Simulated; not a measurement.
Reactions of `[CH3][Zn][CH2][AlH2]`.

Calculated with an electronic-structure code (gas phase, PBE0-D4/def2-TZVP geometries, no zero-point term in ΔE). CBS: MP2 limit from def2 TZ/QZ plus the TZ coupled-cluster correction, frozen cores. This one scheme is used for every species. Functionals use def2-TZVPP. Scalar relativity is left out up to krypton. One conformer a species, not always the lowest.

| reaction | CCSD(T)/CBS(def2) (eV) |
| --- | --- |
| `[CH3][Zn][CH2][AlH2]` + NH₃ → `[CH3][Zn][NH2]` + `[CH3][AlH2]` | -0.07 |
| `[CH3][Zn][CH2][AlH2]` + H–F → `F[CH2][AlH2]` + `[CH3][ZnH]` | 1.46 |
| `[CH3][Zn][CH2][AlH2]` + H–F → `[CH3][Zn][F]` + `[CH3][AlH2]` | -0.80 |
| `[CH3][Zn][CH2][AlH2]` + H₂S → `[CH3][Zn][CH2]S` + `[AlH3]` | 0.90 |
| `[CH3][Zn][CH2][AlH2]` + CH₃OH → `CO[CH2][AlH2]` + `[CH3][ZnH]` | ? |

Question: Fill in the missing values. (An estimate is asked.)

Answer: Computed: `[CH3][Zn][CH2][AlH2]` + CH₃OH → `CO[CH2][AlH2]` + `[CH3][ZnH]`: +1.21 eV.

Largest T1 diagnostic: 0.016, for `[CH3][Zn][F]`.

Wall-clock times of runs on species here: PBE0-D4/def2-TZVP vibrational analysis (12 runs), 1.2 s to 3.2 min each. They ran on 2 to 4 threads of various AMD EPYC, Arm Neoverse and Intel Xeon processors (where recorded), plus one NVIDIA H100 GPU for one of the runs. Some shared hosts and GPUs; development build.
